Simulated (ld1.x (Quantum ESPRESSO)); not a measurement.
# gadolinium (Gd) TM: all-electron and pseudo phase curves

Gd (Z = 64), norm-conserving Troullier–Martins (Kleinman–Bylander form), made with ld1.x (Quantum ESPRESSO) 7.5 (PBE, scalar-relativistic). Core [Kr] 4d10 5s2, reference 4f7 5p6 5d1 6s2 6p0. Waves: 6s (bound): rc 3.15 bohr; 5p (bound): rc 2.25 bohr; 5d (bound): rc 2.20 bohr; 4f (bound): rc 1.30 bohr. Local part: all-electron potential smoothed inside 1.50 bohr (lloc = -1). Core correction: none.

The phase is arctan(r·u′/u) with u = r·R(r), unwrapped; energies in Ry, scanned from -4 to 5 Ry. A pole is an energy at which the radial function vanishes at the test radius. The pseudo phase is shifted by a multiple of π to meet the all-electron one at the reference energy, and phase errors are pseudo minus all-electron; the curves can meet again beyond the range given. Levels narrower than the energy grid can be missing from the lists of poles.

| channel | radius (bohr) | reference energy (Ry) | poles, all-electron | poles, pseudo | unbroken range about the reference energy with phases within 0.05 rad | phase error 1 Ry above the reference energy (rad) |
| --- | --- | --- | --- | --- | --- | --- |
| s | 3.40 | -0.30 | -3.64, 1.21 | 0.30, 1.56 | -3.6 to 0.0 | -3.037 |
| p | 3.40 | -2.00 | -1.96, 2.22 | -1.96, 1.92 | below 0.0 | -0.002 |
| d | 3.40 | -0.19 | 0.22, 4.06 | 0.22, 3.88 | below 1.6 | -0.003 |
| f | 3.40 | -0.64 | -0.62, 2.49 | -0.62, 2.55 | below 3.6 | +0.002 |

Note: ghost state, extra bound levels that the all-electron valence spectrum of the same l lacks: s at -149.8 eV. A true bound ghost makes a file unfit for plane-wave use.

Phases in the d channel:

```csv
E (Ry),all-electron,pseudo
-4.00,1.421,1.421
-3.76,1.416,1.416
-3.52,1.411,1.411
-3.28,1.404,1.404
-3.04,1.397,1.397
-2.80,1.390,1.390
-2.56,1.381,1.381
-2.32,1.370,1.370
-2.08,1.357,1.357
-1.84,1.341,1.341
-1.60,1.321,1.321
-1.36,1.294,1.294
-1.12,1.254,1.254
-0.88,1.189,1.189
-0.64,1.055,1.055
-0.40,0.599,0.599
-0.16,-0.947,-0.947
0.08,-1.467,-1.467
0.32,-1.624,-1.625
0.56,-1.716,-1.717
0.80,-1.795,-1.797
1.04,-1.887,-1.892
1.28,-2.024,-2.036
1.52,-2.284,-2.320
1.76,-2.886,-2.986
2.00,-3.747,-3.839
2.24,-4.198,-4.245
2.48,-4.395,-4.424
2.72,-4.501,-4.522
2.96,-4.566,-4.584
3.20,-4.612,-4.628
3.44,-4.647,-4.663
3.68,-4.675,-4.691
3.92,-4.699,-4.716
4.16,-4.721,-4.740
4.40,-4.741,-4.763
4.64,-4.761,-4.788
4.88,-4.782,-4.817
```

The run behind this needed 7.9 s on one thread (processor not recorded).
